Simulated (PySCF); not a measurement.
# Electron correlation in Rn (radon, neutral)

[Rn], closed-shell 1S. All numbers are calculated (PySCF 2.14, scalar relativity through the core potential, in cc-pVTZ-PP with ECP60MDF). Frozen: 5s2 5p6 5d10; 8 electrons correlated.

MP2 pair energies summed by pair of shells (mhartree):

```
 pair  energy  share (%)
6p-6p  -92.54       73.3
6s-6p  -28.82       22.8
6s-6s   -4.86        3.9
```

Total MP2 correlation energy: -126.23 mhartree.

Same-spin part -31.28 and opposite-spin part -94.95 mhartree; SCS-MP2 scales them by 1/3 and 6/5 to -124.37 mhartree.

```
  level  correlation energy (mhartree)
   CCSD                        -139.67
    (T)                          -3.90
CCSD(T)                        -143.57
```

Diagnostics: T1 = 0.0040, D1 = 0.0088, largest double amplitude 0.042.

**Question.** Is a single reference adequate?

**Answer.** Yes, within this model without spin-orbit coupling: T1 lies below 0.03 and no double amplitude reaches 0.07.

Of two timed runs behind this, the shorter needed 0.01 s of wall time and the longer 0.12 s, on one thread of Arm Neoverse V2. The hosts were shared with other jobs. Work shared with other runs, such as the integrals, isn't counted.
